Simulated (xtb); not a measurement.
The xtb input, for pinacolborane as a triplet (an excited state, since its ground state is a closed-shell singlet) at a fixed geometry that isn't relaxed for this state:
```
$ xtb mol.xyz --gfn 2 --uhf 2 --gbsa water --json

# file mol.xyz
22

C     -1.74100000     0.14790000     0.87670000
C     -0.73420000     0.17360000    -0.27980000
C     -1.11520000    -0.90550000    -1.29170000
O     -0.84600000     1.45790000    -0.89890000
B      0.23980000     2.19760000    -0.57270000
O      1.16880000     1.50510000     0.12750000
C      0.76720000     0.13510000     0.20020000
C      0.97620000    -0.37300000     1.62570000
C      1.68520000    -0.64730000    -0.74660000
H     -2.73590000     0.31720000     0.47170000
H     -1.52780000     0.94630000     1.58300000
H     -1.72560000    -0.80950000     1.38870000
H     -2.16030000    -0.77830000    -1.56210000
H     -0.52370000    -0.82320000    -2.19740000
H     -0.98180000    -1.89250000    -0.85870000
H      0.36130000     3.31530000    -0.86530000
H      0.45630000     0.24960000     2.34620000
H      2.03870000    -0.33580000     1.85710000
H      0.63340000    -1.40100000     1.71430000
H      1.60370000    -0.25880000    -1.75880000
H      2.71370000    -0.51380000    -0.41920000
H      1.44740000    -1.70690000    -0.74000000
```

Problem. What does this run give for the total energy, dipole moment, partial charges in atom order?

Solution. 
The total energy is -28.6757 Eh, the dipole moment is 6.52 D and the partial charges in atom order is C1 -0.12, C2 0.15, C3 -0.13, O4 -0.35, B5 0.19, O6 -0.35, C7 0.15, C8 -0.13, C9 -0.12, H10 0.07, H11 0.06, H12 0.07, H13 0.07, H14 0.07, H15 0.07, H16 -0.12, H17 0.07, H18 0.07, H19 0.07, H20 0.06, H21 0.07, H22 0.07.
